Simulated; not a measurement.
`N[CH2][ZnH]` + H–F → `[F][ZnH]` + CH₃NH₂ at 700 K and 1 bar (ligand exchange at a Zn–C bond).

Isolated molecules relaxed with PBE0-D4/def2-TZVP; ΔE leaves out vibrations. CBS: MP2 limit from def2 TZ/QZ plus the TZ coupled-cluster correction, frozen cores. This one scheme is used for every species. Scalar relativity is left out up to krypton. Each species was taken in one conformer, which may not be the lowest.

| species | CCSD(T)/CBS energy (Eh) | H − E (kJ/mol) | S (J/(mol·K)) |
| --- | --- | --- | --- |
| `N[CH2][ZnH]` | -1874.10358 | 212.4 | 378.3 |
| H–F | -100.39570 | 45.2 | 198.5 |
| `[F][ZnH]` | -1878.79355 | 52.0 | 275.4 |
| CH₃NH₂ | -95.75281 | 207.6 | 296.6 |

H − E and S are ideal-gas, rigid-rotor, harmonic terms from PBE0-D4/def2-TZVP, for one conformer and one mirror image of each species. 1 Eh = 2625.50 kJ/mol, R = 8.31446 J/(mol·K).

Problem. By hand: ΔE, ΔH, ΔS and ΔG.

Solution. ΔE = (-1878.79355) + (-95.75281) − (-1874.10358) − (-100.39570) = -0.04708 Eh = -123.6 kJ/mol. Δ(H − E) = 52.0 + 207.6 − 212.4 − 45.2 = 2.0, so ΔH = -121.6 kJ/mol. ΔS = 275.4 + 296.6 − 378.3 − 198.5 = -4.8 J/(mol·K). ΔG = -121.6 − 700 × (-4.8)/1000 = -118.2 kJ/mol.

Problem. By hand: the equilibrium constant, and the temperature at which ΔG would vanish if ΔH and ΔS stayed fixed.

Solution. log₁₀ K = −ΔG/(RT ln 10) = 8.8. ΔG = 0 at ΔH/ΔS = 25333 K, far beyond where these terms or the molecules hold.

The number of gas molecules stays the same, so ΔS is small and ΔH decides. A doubt of 5 kJ/mol in ΔE shifts log₁₀ K by 0.4 here. Other conformers and mirror images would add mixing entropy, several J/(mol·K) or more a flexible species. These are equilibria of isolated gas molecules and say nothing of rates. Largest T1 diagnostic: 0.018 (customary marks: 0.02 for closed shells, 0.045 for open ones).

Wall-clock times of runs on species here (2 to 8 atoms): PBE0-D4/def2-TZVP relaxation (4 runs), 0.76 to 21 s each; PBE0-D4/def2-TZVP vibrational analysis (4 runs), 1.2 s to 1.8 min each. They ran on 2 threads of AMD EPYC 7R13 or Arm Neoverse V2 (where recorded). Some hosts were shared, so the times are rough. The program was a development build.
